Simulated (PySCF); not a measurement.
# A computed series [M(Cp)]2+

Computed with PySCF 2.14.0, PBE0, def2-SVP on the ligands, density fitting, scalar-relativistic core potentials, no spin-orbit coupling, vacuum. Each member is relaxed from one template within its symmetry. Distances are means of the shortest metal–ligand contacts, charges and spins Mulliken's; removal energies are rigid, with the ligand's formal charge and no counterpoise, so too large; for an anion taken off a cation in vacuum most of it is the attraction of opposite charges, and multiply charged cations can part far more cheaply with an electron moved from ligand to metal. lcecp potentials hold a fixed number of 4f electrons in the core, out of states, spins and gaps. Ligands: Cp cyclopentadienyl.

```tsv
metal	basis on the metal	point group	M–Cp (Å)	charge on M (e)	removal of one Cp (eV)	strongest infrared band, degenerate modes summed (cm⁻¹)	unstable modes (below −25 cm⁻¹)
La	def2-SVP with ECP46	C5v	2.657	1.58	23.48	3226	0
Nd	lcecp-1-SVP with ECP49	C5v	2.578	1.50	24.56	3224	0
Eu	lcecp-1-SVP with ECP52	C5v	2.546	1.52	24.76	3223	0
Dy	lcecp-1-SVP with ECP55	C5v	2.503	1.49	25.23	3221	0
Tl	def2-SVP with ECP60	C5v	2.402	1.06	32.01	–	not given
```

A further member has point group C5v, M–Cp (Å) 2.463, charge on M (e) 1.47, removal of one Cp (eV) 25.64, strongest infrared band, degenerate modes summed (cm⁻¹) 3220, unstable modes (below −25 cm⁻¹) 0. Which metal is it?

Tm, lcecp-1-SVP with ECP58. This is one of several that fit.

From Nd to Tm the M–Cp distance shrinks by 0.12 Å, the lanthanide contraction, and the energy to remove one Cp rises by 1.08 eV.

One start shape was tried for each, so a minimum needn't be the lowest isomer. Small gap, closed shell not tested for a spin-broken solution: [Tl(Cp)]2+.

Cost: 23 timed runs behind this (inputs of 11 atoms) needed 0.1 s to 3 min of wall time each (median 33 s), on 2 threads of various Arm Neoverse and Intel Xeon processors. The hosts were shared with other jobs.
